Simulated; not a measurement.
Results of a calculation; reference values are marked as such.
Pt+, 77 electrons, occupied as [Xe] 4f14 5d9.

Level of theory: scalar-relativistic Kohn-Sham, PBE, spin-polarised, spherical densities, point nucleus; open shells are filled with parallel spins first (spin-orbit coupling, left out, can overturn this in heavy ions) (a radial shooting solver on a logarithmic mesh with Libxc functionals).

Energy parts (hartree):
total: -18413.1837
kinetic: 20541.3253
electron-nucleus: -45739.7926
Hartree: 7139.2759
exchange-correlation: -353.9922

Orbitals (lengths in bohr, moments of r in powers of bohr):
| orbital | occ. | eigenvalue (hartree) | <r> | <1/r> |
|---|---|---|---|---|
| 1s up | 1 | -2882.892 | 0.01714 | 94.02 |
| 1s down | 1 | -2882.892 | 0.01714 | 94.02 |
| 2s up | 1 | -506.6860 | 0.07234 | 22.03 |
| 2s down | 1 | -506.6836 | 0.07234 | 22.03 |
| 2p up | 3 | -439.0892 | 0.06523 | 19.66 |
| 2p down | 3 | -439.0873 | 0.06523 | 19.66 |
| 3s up | 1 | -119.2468 | 0.1871 | 8.165 |
| 3s down | 1 | -119.2460 | 0.1871 | 8.165 |
| 3p up | 3 | -99.56571 | 0.1882 | 7.465 |
| 3p down | 3 | -99.56476 | 0.1882 | 7.465 |
| 3d up | 5 | -78.24468 | 0.1704 | 7.031 |
| 3d down | 5 | -78.24301 | 0.1704 | 7.031 |
| 4s up | 1 | -25.86168 | 0.4150 | 3.493 |
| 4s down | 1 | -25.85944 | 0.4150 | 3.493 |
| 4p up | 3 | -19.40874 | 0.4419 | 3.157 |
| 4p down | 3 | -19.40668 | 0.4419 | 3.157 |
| 4d up | 5 | -11.57745 | 0.4682 | 2.826 |
| 4d down | 5 | -11.57507 | 0.4682 | 2.826 |
| 4f up | 7 | -2.87752 | 0.5164 | 2.389 |
| 4f down | 7 | -2.87390 | 0.5160 | 2.390 |
| 5s up | 1 | -4.05200 | 0.9535 | 1.416 |
| 5s down | 1 | -4.03567 | 0.9524 | 1.418 |
| 5p up | 3 | -2.37285 | 1.106 | 1.197 |
| 5p down | 3 | -2.35233 | 1.105 | 1.199 |
| 5d up | 5 | -0.53647 | 1.641 | 0.8037 |
| 5d down | 4 | -0.51377 | 1.651 | 0.8011 |
| 6s up | 0 | -0.47983 | 2.695 | 0.4695 |
| 6s down | 0 | -0.46613 | 2.723 | 0.4643 |
| 6p up | 0 | -0.24815 | 3.694 | 0.3369 |
| 6p down | 0 | -0.24072 | 3.748 | 0.3314 |

The highest occupied level is 5d down at -13.980 eV. Summed over all electrons, <r^2> = 48.96 bohr^2, which gives a Langevin (diamagnetic) susceptibility term of -38.8 x 10^-6 cm^3/mol. The density falls to 0.001 e/bohr^3 at r = 3.85 bohr. Spin moment in Bohr magnetons: 1. For comparison, the ionisation energy in NIST's Atomic Spectra Database is 18.6 eV (measured). In exact Kohn-Sham theory the highest level is minus the ionisation energy, but local and semilocal functionals leave it too shallow, through self-interaction and a potential that decays too fast; potentials with the right tail come closer.

The calculation behind this took 0.32 s of wall time on one thread (processor not recorded).
